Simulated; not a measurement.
Reactions of H4S4Ti, SMILES `[SH][Ti]([SH])([SH])[SH]`.

Isolated molecules relaxed with PBE0-D4/def2-TZVP; ΔE leaves out vibrations. CCSD(T)/CBS is the MP2 limit (def2-TZVPP, def2-QZVPP) plus CCSD(T) − MP2 in def2-TZVPP, frozen cores. This one scheme is used for every species. DFT in def2-TZVPP. B3LYP here is the variant with VWN-RPA as its local correlation; programs differ in this. For Ti outer-core shells are correlated without core-valence functions, which leaves a few kJ/mol of doubt a bond. Scalar relativity is left out up to krypton. Each species was taken in one conformer, which may not be the lowest.

```
                                                                         reaction  r2SCAN-D4 (eV)  HF/CBS(def2) (eV)  PBE-D4 (eV)  B3LYP-D4 (eV)
               `[SH][Ti]([SH])([SH])[SH]` + H–F → `[F][Ti]([SH])([SH])[SH]` + H₂S           -0.86              -1.11        -0.80          -0.85
              `[SH][Ti]([SH])([SH])[SH]` + H₂O → `[OH][Ti]([SH])([SH])[SH]` + H₂S           -0.38              -0.66        -0.32          -0.40
`[SH][Ti]([SH])([SH])[SH]` + `C=CC(O)F` → `[OH][Ti]([SH])([SH])[SH]` + `C=CC(F)S`           -0.35              -0.46        -0.34          -0.38
              `[SH][Ti]([SH])([SH])[SH]` + HCl → `[SH][Ti]([SH])([SH])[Cl]` + H₂S           -0.64              -0.79        -0.59          -0.64
```

Question: Give the CCSD(T)/CBS values in the same order. (An estimate is asked.)

Answer: the program gave: -0.67, -0.30, -0.34, -0.61 eV.

Largest T1 diagnostic: 0.029, for `[SH][Ti]([SH])([SH])[SH]`, so its coupled-cluster energy is less sure.

Wall times of runs on species here (2 to 10 atoms): CCSD(T)/def2-QZVPP single point (4 runs), 0.75 to 8 s each on 2 threads; PBE0-D4/def2-TZVP relaxation (10 runs), 0.6 to 81 s each on 2 to 4 threads, plus one NVIDIA H100 GPU for 4 of the runs. They ran on various AMD EPYC, Arm Neoverse and Intel Xeon processors (where recorded). Some hosts and some GPUs were shared with other jobs. The program was a development build.
